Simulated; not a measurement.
Reactions of C2H6SZn (`[CH3][Zn][CH2]S`).

Program: an electronic-structure code. Geometries: PBE0-D4/def2-TZVP. ΔE: electronic, gas phase. CCSD(T)/CBS adds triple-zeta CCSD(T) − MP2 to the extrapolated MP2 energy (def2 sets, frozen cores). This one scheme is used for every species. Double bonds are as drawn, so ΔE can hold a change between cis and trans. DFT in def2-TZVPP. For Se outer-core shells are correlated without core-valence functions, which leaves a few kJ/mol of doubt a bond. Scalar relativity is left out up to krypton. Each species was taken in one conformer, which may not be the lowest. Close contacts that the SMILES don't draw, and that count in the energies: S···Al 2.56 Å in `[CH3][AlH][O]CS`.

```tsv
reaction	r2SCAN-D4 (kcal/mol)	B2PLYP (kcal/mol)	CCSD(T)/CBS(def2) (kcal/mol)
`[CH3][Zn][CH2]S` + `[CH3][AlH][OH]` → `[CH3][AlH][O]CS` + `[CH3][ZnH]`	9.3	12.9	13.6
`[CH3][Zn][CH2]S` + `O[CH2][ZnH]` → `[CH3][Zn][CH2]O` + `S[CH2][ZnH]`	0.0	0.0	0.1
`[CH3][Zn][CH2]S` + HCl → `[CH3][Zn][CH2]Cl` + H₂S	3.0	2.5	3.2
`[CH3][Zn][CH2]S` + CH₃OH → `C[O][Zn][CH3]` + CH₃SH	-14.4	-15.3	-13.8
`[CH3][Zn][CH2]S` + `FC(F)(F)[SeH]` → `[CH3][Zn][Se]C(F)(F)F` + CH₃SH	-33.3	-33.5	-34.2
`[CH3][Zn][CH2]S` + PH₃ → `[CH3][Zn][PH2]` + CH₃SH	-17.5	-17.0	-16.9
`[CH3][Zn][CH2]S` + `N/C=C/C=O` → `CN/C=C/C=O` + `S[CH2][ZnH]`	13.2	13.4	14.3
`[CH3][Zn][CH2]S` + CH₃NH₂ → `NCCS` + `[CH3][ZnH]`	2.1	2.6	2.7
```

Largest T1 diagnostic: 0.016, for `N/C=C/C=O`.

Wall times of runs on species here (2 to 13 atoms): PBE0-D4/def2-TZVPP single point (21 runs), 0.2 to 14 s each on 2 to 4 threads; PBE0-D4/def2-TZVP vibrational analysis (18 runs), 1.5 s to 3.6 min each on 2 to 4 threads, plus one NVIDIA H100 GPU for 2 of the runs. They ran on various AMD EPYC, Arm Neoverse and Intel Xeon processors (where recorded). Some hosts and some GPUs were shared, so the times are rough. The program was a development build.
